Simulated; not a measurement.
Total energies of (Cl2Al-mu-NHMe)2 (C2H8Al2Cl4N2) from the program at r2SCAN0-D4/def2-TZVP, gas phase (1 Eh = 27.2114 eV = 2625.5 kJ/mol). The reference geometry is relaxed at PBE-D4/def2-SVP.

```csv
state,geometry,energy (Eh)
charge 0 singlet,reference,-2516.48821
charge 1 doublet,reference,-2516.10183
charge -1 doublet,reference,-2516.44971
free Al atom (doublet),–,-242.32807
free Cl atom (doublet),–,-460.11632
free N atom (quartet),–,-54.58144
free C atom (triplet),–,-37.83406
free H atom (doublet),–,-0.49987
```

(1) Work out the vertical ionisation energy to the doublet.

(2) Work out the vertical electron affinity, to the doublet.

(3) Give the fundamental gap IE − EA, the Mulliken electronegativity (IE + EA)/2 and the hardness (IE − EA)/2.

(4) What is the binding energy per atom against free atoms?

(1) E(charge 1 doublet) − E(charge 0 singlet) = -2516.10183 − (-2516.48821) = 0.38638 Eh = 10.51 eV. For comparison, −ε of the highest occupied level is 9.02 eV at this level, 1.49 eV less.

(2) E(charge 0 singlet) − E(charge -1 doublet) = -2516.48821 − (-2516.44971) = -0.03850 Eh = -1.05 eV; negative, so the extra electron isn't bound. The basis lacks diffuse functions, which makes affinities too small.

(3) From the values in Eh: IE − EA = 0.38638 − (-0.03850) = 0.42488 Eh = 11.56 eV; (IE + EA)/2 = 4.73 eV; (IE − EA)/2 = 5.78 eV. The HOMO–LUMO gap of the same run is 8.97 eV, 2.59 eV smaller than the fundamental gap.

(4) Atoms: 2 × (-242.32807) + 4 × (-460.11632) + 2 × (-54.58144) + 2 × (-37.83406) + 8 × (-0.49987) = -2513.95138 Eh. Binding: -2513.95138 − (-2516.48821) = 2.53683 Eh = 69.03 eV, or 3.84 eV for each of 18 atoms (no zero-point energy, no counterpoise term).

At r2SCAN0-D4/def2-TZVP the highest occupied level of the charge -1 doublet lies above zero (up to 2.20 eV). By energy differences it is unbound by 1.05 eV (vertical, to the charge 0 singlet, at r2SCAN0-D4/def2-TZVP) and held by the finite basis.

Cost: 3 timed runs behind this (r2SCAN0-D4/def2-TZVP single point; inputs of 18 atoms) took 24 to 97 s of wall time each, on 4 threads of Arm Neoverse V2. Launch command: `dft run in.yaml --threads 4 --pin off --events-out ev --progress --plain --max-ram 6963MiB`. The hosts were shared, so the times are rough. The program was a development build.
